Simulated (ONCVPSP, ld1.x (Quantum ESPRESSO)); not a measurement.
**Hardness and transferability of assorted potentials**

Generated with ld1.x 7.5 (TM, RRKJ, ultrasoft, PAW), atompaw 4.2 or ONCVPSP 4.0.1. The cutoff is in Ry: for ld1.x and atompaw files where the sum of valence levels is converged to 10 mRy in a Bessel basis, for ONCV files where the hardest occupied wave has 1 mHa per electron of residual kinetic energy. The error is the largest all-electron minus pseudo excitation energy over each file’s own test configurations (ionisations up to +4, promotions, holes and added fractions of an electron), all of which were solved. The labels leave out finer settings (local radius, basis sizes, second energies), which also bear on the numbers. Spin-polarised tests are not counted. The rows are a selection from randomly drawn settings: files with unsolved tests, undetermined cutoffs or missed reference levels are left out.

A true bound ghost makes a file unfit for plane-wave use even where its test errors are small: the radial tests pick states by their node count and pass the ghost by.

| element | potential | cutoff (Ry) | largest error (meV) | bound ghosts |
| --- | --- | --- | --- | --- |
| C | RRKJ, PBEsol, scalar-relativistic, rc 1.25/2.30/2.45 (spd), local p, core correction yes, reference 2s2 2p1.5 | 50 | +688 | none |
| Ag | ONCV, PBEsol, fully relativistic, rc 1.35/0.95/1.30 (spd), local smoothed, core correction yes, reference 4s2 4p6 4d10 5s1, qcut 10.9/10/8.6, projectors 2/1/1 | 93 | +48 | none |
| Te | ONCV, PBE, scalar-relativistic, rc 1.50/1.55/1.15 (spd), local smoothed, core correction yes, reference 4p6 4d10 5s2 5p2.5, qcut 4/9.7/12.9, projectors 2/2/2 | 134 | -33 | s |
| Xe | ONCV, LDA (Perdew-Wang 92), scalar-relativistic, rc 1.35/1.25/1.56 (spd), local smoothed, core correction yes, reference 4s2 4p6 4d10 5s2 5p6, qcut 7.7/13.5/11.5, projectors 3/2/3 | 122 | -28 | none |
| Hg | TM, PBE, scalar-relativistic, rc 2.00/1.45/2.25 (spd), local s, core correction no, reference 5p6 5d10 6s2 6p0 | 70 | -1088 | none |
| Tl | ultrasoft, LDA (PZ), scalar-relativistic, rc 1.95/2.50/1.60 (spd), local smoothed, core correction no, reference 5d10 6s2 6p1 | 45 | -15 | none |
| Es | TM semilocal, PBE, scalar-relativistic, rc 2.55/4.15/2.20/3.45 (spdf), local p, core correction yes, reference 6d1 7s2 7p0 | 12 | -104 | none |

(1) Fill in the row for Po: RRKJ, PBE, scalar-relativistic, rc 1.60/1.80/1.55 (spd), local s, core correction yes, reference 5d10 6s2 6p2.

Results:

(1) cutoff 60 Ry, largest error -250 meV, bound ghosts: none.

Time and hardware: 8 timed runs behind this took 2.1 to 6 s of wall time each (median 3.6 s), on one thread (processor not recorded).
